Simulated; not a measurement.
`N=CC[SiH3]` + NH₃ → `N=CCN` + SiH₄  (substitution at a C–Si bond)

Calculated with an electronic-structure code (gas phase, PBE0-D4/def2-TZVP geometries, no zero-point term in ΔE). CCSD(T)/CBS is the MP2 limit (def2-TZVPP, def2-QZVPP) plus CCSD(T) − MP2 in def2-TZVPP, frozen cores. This one scheme is used for every species. Functionals use def2-TZVPP. One conformer a species, not always the lowest.

**Question.** Is it downhill or uphill in electronic energy at CCSD(T)/CBS, and by how much? (Best estimate.)

**Answer.** The program gave: Uphill: ΔE = +67.2 kJ/mol.

**Question.** What do these levels give: r2SCAN-D4, r2SCAN0-D4, BHLYP-D4, CAM-B3LYP-D4, B2PLYP, BLYP, LC-ωPBE, RPA@PBE/def2-TZVPP, HF/def2-SVP, MP2/def2-TZVPP, SCS-MP2/def2-TZVPP, CCSD/def2-TZVPP? (An estimate is asked.)

**Answer.** The calculation gave: r2SCAN-D4 65.6, r2SCAN0-D4 64.7, BHLYP-D4 60.7, CAM-B3LYP-D4 58.4, B2PLYP 61.9, BLYP 58.9, LC-ωPBE 60.3, RPA@PBE/def2-TZVPP 57.2, HF/def2-SVP 34.4, MP2/def2-TZVPP 68.5, SCS-MP2/def2-TZVPP 62.8, CCSD/def2-TZVPP 61.1 kJ/mol.

**Question.** What do rigid-rotor, harmonic-oscillator terms from PBE0-D4/def2-TZVP frequencies (298.15 K, 1 bar) make of the CCSD(T)/CBS value? (An estimate is asked.)

**Answer.** The program gave: ΔZPE = -1.5 kJ/mol, ΔH = +63.8 kJ/mol, ΔS = -13 J/(mol·K), ΔG = +67.7 kJ/mol.

Largest T1 diagnostic among the species: 0.012.

In def2-TZVPP, CCSD(T) changes the Hartree–Fock value by +12.0 kJ/mol (the triples alone add +1.5 kJ/mol) and MP2 changes it by +17.8 kJ/mol. At CCSD(T), def2-SVP lies −28.6 kJ/mol from the extrapolated value and def2-TZVPP −4.6 kJ/mol.

Wall times of runs on species here (4 to 11 atoms): PBE0-D4/def2-TZVPP single point (4 runs), 0.45 to 3.1 s each; B3LYP-D4/def2-TZVPP single point (4 runs), 0.65 to 4.7 s each; CCSD(T)/def2-QZVPP single point (2 runs), 10 to 12 s each; PBE0-D4/def2-TZVP vibrational analysis (4 runs), 7.5 s to 2.5 min each. They ran on 2 threads of various AMD EPYC and Arm Neoverse processors (where recorded). Some hosts were shared with other jobs. The program was a development build.
